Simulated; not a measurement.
Consider the ligand exchange at the Se–Si bond: `C[Se][SiH2][Se]C` + `[AsH3]` → `C[Se][AsH2]` + `C[Se][SiH3]`.

Gas-phase electronic energies from the program, PBE0-D4/def2-TZVP geometries. CBS: MP2 limit from def2 TZ/QZ plus the TZ coupled-cluster correction, frozen cores. DFT in def2-TZVPP. B3LYP here is the variant with VWN-RPA as its local correlation; programs differ in this. For As, Se outer-core shells are correlated without core-valence functions, which leaves a few kJ/mol of doubt a bond. Scalar relativity is left out up to krypton. Each species was taken in one conformer, which may not be the lowest.

Task: Is it downhill or uphill in electronic energy at CCSD(T)/CBS, and by how much? (Estimate.)

Result: Computed: Uphill: ΔE = +8.6 kcal/mol.

Task: What do these levels give: PBE0-D4, ωB97M-V, B2PLYP, B3LYP, HF/def2-TZVPP, SCS-MP2/def2-TZVPP? (Estimate.)

Result: the program gave: PBE0-D4 8.1, ωB97M-V 7.9, B2PLYP 6.6, B3LYP 5.3, HF/def2-TZVPP 5.2, SCS-MP2/def2-TZVPP 7.5 kcal/mol.

Largest T1 diagnostic among the species: 0.011.

The D4 term adds +1.6 kcal/mol with B3LYP and +1.0 kcal/mol with PBE0; it sums over pairs of atoms, weighted by their polarisabilities, and B3LYP, whose exchange is more repulsive, gets the larger term. In def2-TZVPP, CCSD(T) changes the Hartree–Fock value by +2.9 kcal/mol (the triples alone add +0.4 kcal/mol) and MP2 changes it by +3.5 kcal/mol.

Wall-clock times of runs on species here (4 to 13 atoms): PBE0-D4/def2-TZVPP single point (4 runs), 0.35 to 7 s each on 2 to 4 threads, plus one NVIDIA H100 GPU for one of the runs; PBE0-D4/def2-TZVP vibrational analysis (3 runs), 4.7 s to 4 min each on 2 to 4 threads. They ran on AMD EPYC 7R13 or Intel Xeon Platinum 8488C (where recorded). Some hosts and some GPUs were shared, and the program was a development build.
